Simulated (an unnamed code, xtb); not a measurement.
# CH6AlB2F: which of two structures lies lower

We compare X, a singlet given by its coordinates, with Y, a singlet given by its coordinates. Both are isolated molecules in the gas phase, relaxed with r2SCAN-D4/def2-SVP.

X (Å):

| atom | x (Å) | y (Å) | z (Å) |
| --- | --- | --- | --- |
| C | -0.5051 | -0.2769 | 0.4590 |
| Al | -0.8456 | 1.5843 | 1.0007 |
| B | 0.6095 | 0.0390 | -0.5437 |
| B | 0.1772 | -0.7100 | 1.7607 |
| F | 0.3533 | 2.5973 | 1.5525 |
| H | 0.5416 | -0.3983 | -1.6684 |
| H | 1.5582 | 0.7242 | -0.2354 |
| H | -1.3909 | -0.8273 | 0.1138 |
| H | -0.2092 | -1.7001 | 2.3362 |
| H | 1.0955 | -0.0772 | 2.2308 |
| H | -2.3013 | 2.1757 | 0.9222 |

Close contacts (Å): C1–Al2 1.97, C1–B3 1.53, C1–B4 1.53, Al2–B3 2.62, Al2–B4 2.62, Al2–F5 1.66, C1–H8 1.10, Al2–H11 1.57, B3–H6 1.21, B3–H7 1.21, B4–H9 1.21, B4–H10 1.21.

Y (Å):

| atom | x (Å) | y (Å) | z (Å) |
| --- | --- | --- | --- |
| C | -0.3049 | -0.0297 | 0.1439 |
| Al | -2.0692 | 0.8176 | 0.2760 |
| B | -2.7515 | -0.9457 | 1.0161 |
| B | -1.0092 | -0.9224 | 1.1720 |
| F | -2.6878 | 2.3235 | -0.0490 |
| H | -3.5350 | -1.8045 | 1.3234 |
| H | -3.1221 | 0.1163 | 1.6454 |
| H | -0.4684 | -1.2700 | 2.1978 |
| H | 0.7183 | 0.3538 | 0.2173 |
| H | -0.5661 | -0.2673 | -0.9137 |
| H | -3.0333 | -0.5870 | -0.2228 |

Close contacts (Å): C1–Al2 1.96, C1–B4 1.53, Al2–B3 2.03, Al2–B4 2.23, Al2–F5 1.66, B3–B4 1.75, C1–H9 1.10, C1–H10 1.12, Al2–H7 1.86, Al2–H10 2.20, Al2–H11 1.78, B3–H6 1.20, B3–H7 1.29, B3–H11 1.32, B4–H8 1.21.

Which of the two would you expect CCSD(T)/def2-SVP + ΔMP2/def2-TZVPP electronic energies to favour?

Not settled: CCSD(T)/def2-SVP + ΔMP2/def2-TZVPP gives E(Y) − E(X) = −8.5 kJ/mol, but this leans on the basis-set step: CCSD(T) alone gives −4.1 kJ/mol.

How the difference moves with the method:

| level | geometry | E(Y) − E(X) (kJ/mol) | departure from the last row (kJ/mol) | job, with rough time for the two |
| --- | --- | --- | --- | --- |
| r2SCAN-D4/def2-SVP | r2SCAN-D4/def2-SVP | −31.6 | −23.1 | optimisation, 2.1 min |
| HF/def2-SVP | r2SCAN-D4/def2-SVP | +50.8 | +59.3 | part of the CCSD(T) run |
| MP2/def2-SVP | r2SCAN-D4/def2-SVP | −6.1 | +2.4 | part of the CCSD(T) run |
| CCSD(T)/def2-SVP | r2SCAN-D4/def2-SVP | −4.1 | +4.4 | single point |
| CCSD(T)/def2-SVP + ΔMP2/def2-TZVPP | r2SCAN-D4/def2-SVP | −8.5 |  | single point, 21 s |

HF/def2-SVP puts the two in the other order. The largest departure from CCSD(T)/def2-SVP + ΔMP2/def2-TZVPP is that of HF/def2-SVP, 59.3 kJ/mol. Levels run at GFN2-xTB geometries aren't shown. The last row adds to CCSD(T) the change of the MP2 difference between the two basis sets, here −4.4 kJ/mol.

With harmonic frequencies from r2SCAN-D4/def2-SVP (ideal gas, rigid rotor, one conformer each, 600 K, 1 atm): on the last row, ΔE + ΔZPE = +0.4 kJ/mol. A mode under 50 cm⁻¹ makes harmonic enthalpies and free energies unreliable, so none is given.

The correlated steps freeze 9 core orbitals. Codes used: unnamed code; the last row on 2 threads of Arm Neoverse V2 on a shared host.

Timing: 14 timed runs behind this (inputs of 11 atoms), on 2 threads of Arm Neoverse V2. The machines were shared, so the times are rough. The unnamed code was a development build.
